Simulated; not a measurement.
Reactions of Cl$_{2}$FHOTi, SMILES `[OH][Ti]([F])([Cl])[Cl]`.

Isolated molecules relaxed with PBE0-D4/def2-TZVP; ΔE leaves out vibrations. CCSD(T)/CBS adds triple-zeta CCSD(T) − MP2 to the extrapolated MP2 energy (def2 sets, frozen cores). This one scheme is used for every species. Functionals use def2-TZVPP. def2 core potentials past Kr. For Cd, Se, Ti outer-core shells are correlated without core-valence functions, which leaves a few kJ/mol of doubt a bond. Scalar relativity is left out up to krypton. One conformer a species, not always the lowest.

```csv
reaction,CCSD(T)/CBS(def2) (eV)
`[OH][Ti]([F])([Cl])[Cl]` + `C[SeH]` → `C[Se][Ti]([OH])([F])[Cl]` + HCl,?
`[OH][Ti]([F])([Cl])[Cl]` + NH₃ → `[NH2][Ti]([OH])([F])[Cl]` + HCl,0.74
`[OH][Ti]([F])([Cl])[Cl]` + `[OH][Cd][Cl]` → `[OH][Ti]([OH])([Cl])[Cl]` + `[F][Cd][Cl]`,0.06
`[OH][Ti]([F])([Cl])[Cl]` + HCl → `[OH][Ti]([Cl])([Cl])[Cl]` + H–F,?
`[OH][Ti]([F])([Cl])[Cl]` + `C[Se][BH][AlH2]` → `C[Se][Ti]([OH])([F])[Cl]` + `[AlH2][BH]Cl`,0.57
`[OH][Ti]([F])([Cl])[Cl]` + NH₃ → `[NH2][Ti]([OH])([Cl])[Cl]` + H–F,0.80
`[OH][Ti]([F])([Cl])[Cl]` + `CC1=CC(C(F)(F)F)=[O+][Ti-]([F])([Cl])([Cl])[O]1` → `CC1=CC(C(F)(F)F)=[O+][Ti-]([OH])([Cl])([Cl])[O]1` + `[F][Ti]([F])([Cl])[Cl]`,?
`[OH][Ti]([F])([Cl])[Cl]` + CH₃SH → `C[S][Ti]([OH])([Cl])[Cl]` + H–F,0.50
`[OH][Ti]([F])([Cl])[Cl]` + `N[SiH](S)Cl` → `[F][Ti]([Cl])([Cl])[Cl]` + `N[SiH](O)S`,-0.18
```

**Question.** Fill in the missing values. (An estimate is asked.)

**Answer.** Computed: `[OH][Ti]([F])([Cl])[Cl]` + `C[SeH]` → `C[Se][Ti]([OH])([F])[Cl]` + HCl: +0.36 eV; `[OH][Ti]([F])([Cl])[Cl]` + HCl → `[OH][Ti]([Cl])([Cl])[Cl]` + H–F: +0.08 eV; `[OH][Ti]([F])([Cl])[Cl]` + `CC1=CC(C(F)(F)F)=[O+][Ti-]([F])([Cl])([Cl])[O]1` → `CC1=CC(C(F)(F)F)=[O+][Ti-]([OH])([Cl])([Cl])[O]1` + `[F][Ti]([F])([Cl])[Cl]`: 0.00 eV.

Largest T1 diagnostic: 0.025, for `C[S][Ti]([OH])([Cl])[Cl]`, so its coupled-cluster energy is less sure.

Wall times of runs on species here (2 to 19 atoms): PBE0-D4/def2-TZVPP single point (22 runs), 0.15 to 4.3 s each on 2 to 11 threads, plus one NVIDIA H100 GPU for 4 of the runs; PBE0-D4/def2-TZVP vibrational analysis (17 runs), 1.2 s to 2.4 min each on 2 to 4 threads. They ran on various AMD EPYC, Arm Neoverse and Intel Xeon processors (where recorded). Some hosts and some GPUs were shared with other jobs. The program was a development build.
